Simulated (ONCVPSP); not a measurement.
**Configuration tests for americium (ONCV)**

ONCVPSP 4.0.1 input, shortened (lines: element, Z, core and valence counts, functional; n l f; lmax; l rc ep ncon nbas qcut; lloc lpopt rc5 dvloc0; l nproj debl; icmod fcfact rcfact), PBE, scalar-relativistic:

```
  Am 95.00   14    4        4      upf
    1    0    2.00
    2    0    2.00
    2    1    6.00
    3    0    2.00
    3    1    6.00
    3    2   10.00
    4    0    2.00
    4    1    6.00
    4    2   10.00
    4    3   14.00
    5    0    2.00
    5    1    6.00
    5    2   10.00
    6    0    2.00
    5    3    7.00
    6    1    6.00
    7    0    1.00
    7    1    1.00
    3
    0    3.45    0.00    4    9    1.70
    1    3.35    0.00    5    9    3.60
    2    2.95    0.10    5   10    3.80
    3    1.65    0.00    3    8    8.70
    4    5    1.15    6.00
    0    1    2.20
    1    3    1.40
    2    2    1.00
    3    2    3.60
    3    4.75    1.55
```

In the d channel the program set the typed energies aside and used 0.050, 1.050 Ha.

Energies are relative to the spin-unpolarised reference configuration 5f7 6p6 7s1 7p1; without spin polarisation the order of configurations can differ from experiment.

```
valence configuration  charge  ΔE all-electron (eV)  error AE − PS (meV)
      5f7 6p6 7s2 7p0       0                -3.066                 -3.0
  5f6 6p6 6d1 7s2 7p0       0                -0.416                  -33
```

Problem. What are ΔE and the potential's error for 5f7 6p6 7s0 7p0?

Solution. ΔE = 15.203 eV all-electron; the error (AE − PS) is -14 meV.

Problem. What are ΔE and the potential's error for 5f7 6p6 7s1 7p0?

Solution. ΔE = 3.327 eV all-electron; the error (AE − PS) is -1.8 meV.

Levels in the configuration 5f7 6p6 7s1 7p0:

```json
{"level": "5f", "all-electron (eV)": "-8.806", "pseudo (eV)": "-8.818"}
{"level": "6p", "all-electron (eV)": "-29.197", "pseudo (eV)": "-29.195"}
{"level": "7s", "all-electron (eV)": "-9.034", "pseudo (eV)": "-9.028"}
```

Note: ghosts flagged at negative energy: s at -263.0 eV, s at -41.1 eV; GHOST(+) flagged for p at 71.1 eV, d at 112.4 eV. A true bound ghost makes a file unfit for plane-wave use.

The ONCVPSP run behind this needed 9.2 s (wall time) on one thread (processor not recorded).
